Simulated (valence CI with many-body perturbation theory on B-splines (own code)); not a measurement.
The numbers below are computed, except where a source is named.
Sensitivity of CI+MBPT for At4+

Method: valence CI with perturbative core correlation (CI+MBPT): three valence electrons over a frozen Dirac-Fock core [Xe] 4f14 5d10, radial functions for each j: 6 s, 6 p, 5 d, 3 f, 1 g, with the one-electron correlation potential Σ1, the two-electron term Σ2, the three-electron term Σ3, Breit, model QED; selected CI, second order for the rest, scaled by the run's own slope (own B-spline code, finite nucleus).

No measured levels were compared; by estimate levels hold to about 250 cm⁻¹ or 0.2 % of their energy and the worst to 1 %, as in measured heavy ions of charge 2 to 7; those with d or f electrons hold less well. The list stops below the first excitations out of the core.

The reference run has the lowest level 6s2.6p 2P°_1/2 and an ionisation energy of 50.6794 eV. Its largest variational space holds 3606 state functions.

Names give the largest LS component (configuration and term), which can be under half, so a name can repeat, a term be missing and a line seem to break the LS rules; names also repeat where a configuration has a term twice. Letters in brackets count levels of one name in rising energy.

| Level | Reference (cm⁻¹) | Shift (cm⁻¹) |
| --- | --- | --- |
| 6s2.6p 2P°_3/2 | 36226 | -21 |
| 6s.6p2 4P_1/2 | 93670 | +138 |
| 6s.6p2 4P_3/2 | 117798 | +21 |
| 6s.6p2 4P_5/2 [a] | 126952 | +14 |
| 6s.6p2 2D_3/2 | 139381 | +20 |
| 6s.6p2 2P_1/2 | 148379 | +159 |
| 6s.6p2 4P_5/2 [b] | 158050 | -33 |
| 6s2.6d 2D_3/2 | 166617 | +75 |
| 6s2.7s 2S_1/2 | 174378 | +114 |
| 6s2.6d 2D_5/2 | 175913 | +45 |
| 6s.6p2 2S_1/2 | 187471 | +216 |
| 6s.6p2 2P_3/2 | 188146 | +182 |

The ionisation energy moves by +0.0130 eV.

(1) Which of these changes was made?
A. three-electron term on → off
B. averaging of valence orbitals over low configurations on → off
C. correlating orbitals by l 3 3 3 2 1 → 1 1 3 2 2; natural orbitals for correlation on → off

## Answers

(1) A. three-electron term on → off.

Time and hardware: 4 timed runs behind this took 87 s to 1.9 min of wall time each, on one thread of Intel Xeon Platinum 8488C (Sapphire Rapids). The hosts were shared with other jobs, which can slow a run.
